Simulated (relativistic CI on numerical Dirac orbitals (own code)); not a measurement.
Ne⁴⁺ to Og⁴⁺: a trend down a group

Calculated at this level of theory: Dirac-Coulomb-Breit CI, orbitals from a KLI potential per configuration, model QED, valence Slater integrals scaled by 0.85 (own radial code, finite nucleus).

Each species is treated in one configuration, given outside its closed core. Radial values are for the open shell of highest l, unscaled and averaged over j; ζ includes the Breit term. Labels give the leading LS character, summed over repeated terms.

| Ion | Configuration | Its lowest level | LS weight (%) | g_J | g√(J(J+1)) | ζ (cm⁻¹) | ⟨r⟩ (bohr) | ⟨r²⟩ (bohr²) |
| --- | --- | --- | --- | --- | --- | --- | --- | --- |
| Ne⁴⁺ | 2p² | ³P0 | 100 |  | 0.00 | 777.8 | 0.7057 | 0.6124 |
| Ar⁴⁺ | 3p² | ³P0 | 100 |  | 0.00 | 1348 | 1.344 | 2.087 |
| Kr⁴⁺ | 4p² | ³P0 | 97 |  | 0.00 | 4930 | 1.614 | 2.952 |
| Xe⁴⁺ | 5p² | ³P0 | 91 |  | 0.00 | 9569 | 1.96 | 4.305 |
| Rn⁴⁺ | 6p² | ³P0 | 78 |  | 0.00 | 28010 | 2.101 | 4.927 |
| Og⁴⁺ | 7p² | ³P0 | 71 |  | 0.00 | 74120 | 2.25 | 5.674 |

ζ grows 95-fold down the group, which carries the coupling from LS towards jj.

Cost: 6 timed runs behind this took 0.07 to 0.29 s of wall time each (median 0.13 s), on one thread (processor not recorded).
